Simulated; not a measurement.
The nuclear charge of neutral hassium is varied continuously with 108 electrons held in [Rn] 5f14 6d6 7s2. Calculated with a radial shooting solver on a logarithmic mesh with Libxc functionals: scalar-relativistic Kohn-Sham, SCAN, spin-polarised, spherical densities, finite nucleus; open shells are filled with parallel spins first (spin-orbit coupling, left out, can overturn this in heavy ions); meta-GGA in the generalised Kohn-Sham scheme; Fermi nuclear charge, rms radius 5.97 fm (estimated from 0.836 A^(1/3) + 0.57 fm). By the Hellmann-Feynman theorem dE/dZ = E(electron-nucleus)/Z, the electronic potential at the nucleus (averaged over a nucleus of fixed radius). The scalar-relativistic energy here is not variational (the density holds large components alone), so the two differ by a part that grows with Z.

\begin{tabular}{lrrrrr}
Z & E (hartree) & E(electron-nucleus)/Z (hartree) & HOMO & e(HOMO) (eV) & <r> HOMO (bohr) \\ \hline
107.8 & -42320.9210 & -1031.97 & 6d & -2.526 & 2.169 \\
107.9 & -42426.1438 & -1033.86 & 6d & -3.389 & 2.134 \\
108 & -42531.5640 & -1035.76 & 6d & -4.278 & 2.102 \\
108.1 & -42637.1821 & -1037.66 & 6d & -5.193 & 2.073 \\
108.2 & -42742.9982 & -1039.56 & 6d & -6.131 & 2.046 \\
108.3 & -42849.0127 & -1041.47 & 6d & -7.093 & 2.020 \\
108.4 & -42955.2261 & -1043.38 & 6d & -8.076 & 1.996 \\
108.5 & -43061.6388 & -1045.29 & 6d & -9.081 & 1.974 \\
108.6 & -43168.2511 & -1047.21 & 6d & -10.105 & 1.952 \\
108.7 & -43275.0633 & -1049.13 & 6d & -11.150 & 1.932 \\
108.8 & -43382.0759 & -1051.05 & 6d & -12.214 & 1.913 \\
108.9 & -43489.2892 & -1052.98 & 6d & -13.297 & 1.894 \\
109 & -43596.7038 & -1054.91 & 6d & -14.397 & 1.876 \\
\end{tabular}

The central difference of E at Z = 108 is -1055.191 hartree, to compare with the third column; the second derivative is -19.8 hartree.

Cost: 13 timed runs behind this took 0.36 to 0.37 s of wall time each (median 0.36 s), on one thread (processor not recorded).
